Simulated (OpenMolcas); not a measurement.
**Pa4+: effect of the metal basis and ligand basis**

Pa4+ with 6 ligands (chloride) in octahedral coordination (Oh) at 2.66 Å. A charge of +0.333 e stands 2.4 Å behind each ligand.

```yaml
Program: OpenMolcas 26.06
Method: CASSCF
Spin-orbit_coupling: RASSI with atomic mean-field integrals over the reference wave functions
```

Fixed: active space 1 electron in 7 orbitals (5f), DKH2 Hamiltonian.

States (labels of O, the rotations of Oh). Energies in cm-1 above the lowest state or level, χT in cm3 K/mol.

```
Run   Metal basis  Ligand basis  Ground state  First state of that spin  First gap with spin-orbit (degeneracies)  Width of lowest J  χT at 300 K                     Cost
  A  ANO-RCC-VDZP  ANO-RCC-VDZP           2A2                  2T2 1104                               1739 (2, 4)               1739        0.285  roughly 24 core-seconds
  B  ANO-RCC-VTZP  ANO-RCC-VTZP           2A2                  2T2 1156                               1788 (2, 4)               1788        0.279   roughly 3 core-minutes
```

Against A, the width of the lowest J multiplet changes by +2.8 % in B.

Costs are those of the RASSCF and RASSI steps.

No measured value stands beside these numbers; the geometry was imposed, not optimised, and the real ion may take another.

Hardware for the timed runs behind this: one thread of Arm Neoverse V1 or Arm Neoverse V2. The hosts were shared with other jobs.
